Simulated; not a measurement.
Gas-phase electronic energies from the program, PBE0-D4/def2-TZVP geometries. CCSD(T)/CBS adds triple-zeta CCSD(T) − MP2 to the extrapolated MP2 energy (def2 sets, frozen cores). Functionals use def2-TZVPP. B3LYP here is the variant with VWN-RPA as its local correlation; programs differ in this. def2 core potentials past Kr. For Se, Sn outer-core shells are correlated without core-valence functions, which leaves a few kJ/mol of doubt a bond. Scalar relativity is left out up to krypton. One conformer a species, not always the lowest.

Consider the ligand exchange at the Sn–Se bond: `[CH3][SnH]([F])[SeH]` + `CC(C)(C)N` → `[CH3][SnH]([F])[NH]C(C)(C)C` + H₂Se.

| level | ΔE (kJ/mol) |
| --- | --- |
| B3LYP-D4 | 84.8 |
| B3LYP | 96.6 |

(1) What does CCSD(T)/CBS give? (Estimate.)

Largest T1 diagnostic among the species: 0.012.

Results:

(1) The calculation gave: +80.3 kJ/mol. The listed levels differ from it by 4.5, 16.3 kJ/mol.

The D4 term adds −11.8 kJ/mol with B3LYP and −7.2 kJ/mol with PBE0; it sums over pairs of atoms, weighted by their polarisabilities, and B3LYP, whose exchange is more repulsive, gets the larger term. In def2-TZVPP, CCSD(T) changes the Hartree–Fock value by −25.4 kJ/mol (the triples alone add −3.1 kJ/mol) and MP2 changes it by −23.3 kJ/mol. Leaving LDA and LC-ωPBE aside and taking each functional with its dispersion term where it has one, the values, not all of them listed here, spread over 9.1 kJ/mol, from BLYP-D4 to r2SCAN0-D4. LDA lies −11.0 kJ/mol from PBE without D4.

CCSD(T)/CBS has its own doubt, a few kJ/mol and more with outer-core shells, so smaller differences from it don't rank the levels.

Wall-clock times of runs on species here (3 to 22 atoms): LC-wPBE/def2-TZVPP single point (3 runs), 0.72 to 6 s each on 2 to 6 threads, plus one NVIDIA H100 GPU for one of the runs; PBE0-D4/def2-TZVP vibrational analysis (3 runs), 4.5 s to 5.1 min each on 2 to 4 threads. They ran on AMD EPYC 7R13 or Intel Xeon 6975P-C (where recorded). Some hosts and some GPUs were shared, and the program was a development build.
